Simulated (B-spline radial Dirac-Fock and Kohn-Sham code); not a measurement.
## Dipole and non-dipole photoemission parameters of Bk²⁺ 5d5/2

System: the Bk²⁺ ion in the configuration [Rn] 5f9; threshold 139.2 eV (orbital energy of the model). Level of theory: Dirac-Hartree-Slater photoionisation with a Latter tail; cross sections with all multipoles, angular parameters from the dipole term and its interference with E2; a radial atomic solver.

For linearly polarised light dσ/dΩ = σ/(4π) [1 + β P₂(cos θ) + (δ + γ cos²θ) sin θ cos φ], with θ from the polarisation vector and φ the angle between the beam and the projection of the electron momentum on the plane normal to the polarisation.

| hν (eV) | σ (kb) | β | γ | δ |
| --- | --- | --- | --- | --- |
| 150 | 2000 | 0.626 | 0.008 | -0.011 |
| 180 | 888 | 1.718 | -0.301 | 0.007 |
| 186 | 751 | 1.784 | -0.384 | 0.020 |
| 242 | 234 | 0.965 | 0.289 | -0.025 |
| 281 | 167 | -0.137 | 0.611 | -0.112 |
| 300 | 157 | -0.459 | 0.459 | -0.099 |
| 313 | ? | ? | ? | ? |
| 345 | 153 | -0.666 | 0.066 | -0.021 |
| 608 | 150 | 0.374 | 0.164 | 0.069 |
| 1253.6 | 74.2 | 1.146 | 0.153 | 0.006 |
| 2000 | 35.3 | 1.348 | -0.024 | 0.003 |
| 2500 | 23.3 | 1.396 | -0.046 | 0.008 |
| 2984.4 | 16.3 | 1.416 | -0.019 | 0.015 |
| 3350 | 12.8 | 1.421 | 0.020 | 0.020 |
| 3560 | 11.2 | 1.422 | 0.048 | 0.023 |
| 3750 | 9.96 | 1.422 | 0.075 | 0.026 |
| 5110 | 4.83 | 1.399 | 0.306 | 0.045 |
| 5410 | 4.19 | 1.392 | 0.360 | 0.050 |
| 5430 | 4.15 | 1.392 | 0.363 | 0.050 |
| 6000 | 3.23 | 1.376 | 0.467 | 0.058 |
| 7400 | 1.86 | 1.336 | 0.715 | 0.079 |
| 9360 | 0.972 | 1.277 | 1.031 | 0.109 |
| 12100 | 0.459 | 1.200 | 1.405 | 0.151 |

Question: Give the values at 313 eV.

Answer: σ = 154 kb, β = -0.584, γ = 0.329, δ = -0.079.

Values without a named source are computed, but for edge energies of neutral atoms, which are taken from tables.
